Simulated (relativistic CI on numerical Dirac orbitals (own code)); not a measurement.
## Inner-shell lines of Cs XXXVI

Computed by Dirac-Coulomb-Breit CI, orbitals from a KLI potential per configuration, model QED, valence Slater integrals scaled by 0.85 (own radial code, finite nucleus).

Configuration list (outside the closed core 1s2 2p6 3s2 3p6): 2s²3d², 2s3d²4p. Levels of other configurations are missing.

The table holds the strongest lines. The upper levels have an inner-shell vacancy. Auger decay, open to those above the ionisation limit, is not computed, and radiative decays to configurations outside the model are missing too. Absolute energies can be off by a few tenths of a per cent, and at this charge the scaling can make term splittings too narrow, so close lines can change order. LS names give the leading component, which can be well under half, for lower levels too. Brackets number the levels in order of energy.

| λ (Å) | Upper | Lower | A (s⁻¹) | gA (s⁻¹) |
| --- | --- | --- | --- | --- |
| 2.00917 | 2s3d²4p ⁵G°4 [16] | 2s²3d² ³F3 [3] | 2.09e+13 | 1.88e+14 |
| 2.00903 | 2s3d²4p ³G°5 [21] | 2s²3d² ³F4 [5] | 2.32e+13 | 2.56e+14 |
| 2.00863 | 2s3d²4p ⁵G°3 [12] | 2s²3d² ³F2 [1] | 2.19e+13 | 1.53e+14 |
| 2.00817 | 2s3d²4p ³G°5 [41] | 2s²3d² ¹G4 [7] | 2.00e+13 | 2.20e+14 |
| 2.00547 | 2s3d²4p ³D°3 [51] | 2s²3d² ¹G4 [7] | 1.85e+13 | 1.29e+14 |
| 1.99946 | 2s3d²4p ⁵F°4 [47] | 2s²3d² ³F3 [3] | 1.52e+13 | 1.37e+14 |
| 1.99935 | 2s3d²4p ³G°5 [82] | 2s²3d² ¹G4 [7] | 1.70e+13 | 1.87e+14 |
| 1.99932 | 2s3d²4p ³G°5 [59] | 2s²3d² ³F4 [5] | 2.01e+13 | 2.21e+14 |
| 1.99925 | 2s3d²4p ³F°4 [61] | 2s²3d² ³F4 [5] | 1.73e+13 | 1.55e+14 |
| 1.999 | 2s3d²4p ³D°2 [49] | 2s²3d² ³F3 [3] | 2.89e+13 | 1.44e+14 |
| 1.99857 | 2s3d²4p ³D°3 [63] | 2s²3d² ³F4 [5] | 2.41e+13 | 1.69e+14 |
| 1.99848 | 2s3d²4p ³F°4 [84] | 2s²3d² ¹G4 [7] | 2.83e+13 | 2.55e+14 |
| 1.99803 | 2s3d²4p ¹F°3 [85] | 2s²3d² ¹G4 [7] | 2.41e+13 | 1.69e+14 |
| 1.99794 | 2s3d²4p ³P°2 [89] | 2s²3d² ³P2 [8] | 3.93e+13 | 1.97e+14 |
| 1.9973 | 2s3d²4p ¹P°1 [99] | 2s²3d² ¹S0 [9] | 4.65e+13 | 1.40e+14 |
| 1.99708 | 2s3d²4p ¹G°4 [72] | 2s²3d² ³F4 [5] | 1.49e+13 | 1.34e+14 |
| 1.99665 | 2s3d²4p ³H°5 [75] | 2s²3d² ³F4 [5] | 2.68e+13 | 2.94e+14 |
| 1.99609 | 2s3d²4p ³G°5 [91] | 2s²3d² ¹G4 [7] | 3.13e+13 | 3.44e+14 |
| 1.99591 | 2s3d²4p ³D°3 [95] | 2s²3d² ³P2 [8] | 2.34e+13 | 1.63e+14 |
| 1.99581 | 2s3d²4p ³G°4 [65] | 2s²3d² ³F3 [3] | 1.56e+13 | 1.40e+14 |

Time and hardware: the calculation behind this took 0.2 s of wall time on one thread (processor not recorded).
